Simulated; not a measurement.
Input (CCSD(T)/def2-SVPD):

Input:
```yaml
crystal:
  periodic: [false, false, false]
  atoms:
    - {symbol: Os, position_ang: [0.00000000, 0.00000000, 0.00000000]}
basis:
  gaussian:
    orbitals: def2-SVPD
total_charge: -1
magnetization: {spin_polarized: true, initial_magnetization: 3}
correlation: {method: ccsd_t, electrons: outside_noble_gas}
scf: {lower_state_search: full}
```

End of the output:

```
mean field evaluation 1856: about -2442.5454 eV, gradient 9.9e0 eV
mean field evaluation 1888: about -2442.9647 eV, gradient 1.2e-2 eV
mean field evaluation 1920: about -2442.9637 eV, gradient 9.7e-2 eV
mean field evaluation 1952: about -2441.2201 eV, gradient 1.2e0 eV
mean field evaluation 1984: about -2441.2411 eV, gradient 3.1e-3 eV
mean field evaluation 2016: about -2441.2695 eV, gradient 4.7e-1 eV
mean field evaluation 2048: about -2441.1216 eV, gradient 1.4e0 eV
mean field evaluation 2080: about -2440.9699 eV, gradient 1.2e0 eV
mean field evaluation 2112: about -2440.5915 eV, gradient 9.0e0 eV
mean field evaluation 2144: about -2441.2571 eV, gradient 5.8e-1 eV
mean field evaluation 2176: about -2441.5995 eV, gradient 2.7e-1 eV
mean field evaluation 2208: about -2442.9805 eV, gradient 8.2e-4 eV
mean field evaluation 2240: about -2440.6412 eV, gradient 3.3e-1 eV
mean field -2443.44835800 eV, -89.7950709276 hartree, gradient 1.2e-8 eV, S^2 3.808337; 45 other end points of the search recorded, 0 dependent functions left out
determinant -2443.44835800 eV, -89.7950709276 hartree, with singles and doubles -2448.41787085 eV, -89.9776971567 hartree
determinant -2443.44833432 eV, -89.7950700573 hartree, with singles and doubles -2448.41799778 eV, -89.9777018209 hartree
determinant -2443.44828209 eV, -89.7950681380 hartree, with singles and doubles -2448.41831895 eV, -89.9777136240 hartree
determinant -2443.19250331 eV, -89.7856684412 hartree, with singles and doubles -2448.24745635 eV, -89.9714345391 hartree
determinant -2443.05363207 eV, -89.7805650172 hartree, with singles and doubles -2447.08421031 eV, -89.9286860356 hartree
determinant -2442.98048101 eV, -89.7778767655 hartree, with singles and doubles -2447.06327370 eV, -89.9279166296 hartree
determinant -2442.96438755 eV, -89.7772853416 hartree, with singles and doubles -2446.92025833 eV, -89.9226609114 hartree
determinant -2442.92231605 eV, -89.7757392426 hartree, with singles and doubles -2446.86159118 eV, -89.9205049336 hartree
determinant -2442.43654191 eV, -89.7578873721 hartree, with singles and doubles -2447.61457210 eV, -89.9481764719 hartree
determinant -2441.56968005 eV, -89.7260307865 hartree, with singles and doubles -2446.22928822 eV, -89.8972682281 hartree
determinant -2441.56677311 eV, -89.7259239582 hartree, with singles and doubles -2446.23702963 eV, -89.8975527198 hartree
determinant -2441.24948031 eV, -89.7142636630 hartree, with singles and doubles -2445.74059614 eV, -89.8793091257 hartree
determinant -2441.24704048 eV, -89.7141740008 hartree, with singles and doubles -2445.68286775 eV, -89.8771876464 hartree
determinant -2441.24113111 eV, -89.7139568356 hartree, with singles and doubles -2445.64098332 eV, -89.8756484220 hartree
determinant -2441.00681239 eV, -89.7053457814 hartree, with singles and doubles -2445.60515559 eV, -89.8743317772 hartree
determinant -2440.92870983 eV, -89.7024755655 hartree, with singles and doubles -2445.51186136 eV, -89.8709032776 hartree
determinant -2440.71963169 eV, -89.6947920853 hartree, with singles and doubles -2444.06741588 eV, -89.8178208853 hartree
determinant -2440.25925936 eV, -89.6778737142 hartree, with singles and doubles -2445.42183849 eV, -89.8675949980 hartree
determinant -2443.44835800 eV, -89.7950709276 hartree, with singles and doubles -2448.41832373 eV, -89.9777137994 hartree
determinant -2443.44833432 eV, -89.7950700573 hartree, with singles and doubles -2448.41840164 eV, -89.9777166626 hartree
determinant -2443.44828209 eV, -89.7950681380 hartree, with singles and doubles -2448.41860796 eV, -89.9777242449 hartree
determinant -2443.19250331 eV, -89.7856684412 hartree, with singles and doubles -2448.25036015 eV, -89.9715412516 hartree
determinant -2443.44806835 eV, -89.7950602832 hartree, with singles and doubles -2448.41940771 eV, -89.9777536352 hartree
determinant -2443.44806835 eV, -89.7950602832 hartree, with singles and doubles -2448.41947900 eV, -89.9777562551 hartree
4 core orbitals not correlated
reference -2443.44806835 eV, -89.7950602832 hartree; 6, 3 occupied and 25, 28 virtual orbitals, 208 factors
second order -4.71375302 eV of doubles, -0.00000000 eV of singles
coupled cluster: 0.06 GiB planned
cycle   1  -4.97141326 eV  change   -2.6e-6 eV  update   1.3e-6
perturbative correction -0.18279173 eV, -0.0067174720 hartree
Total energy: -2448.60227333 eV, -89.9844738228 hartree
```
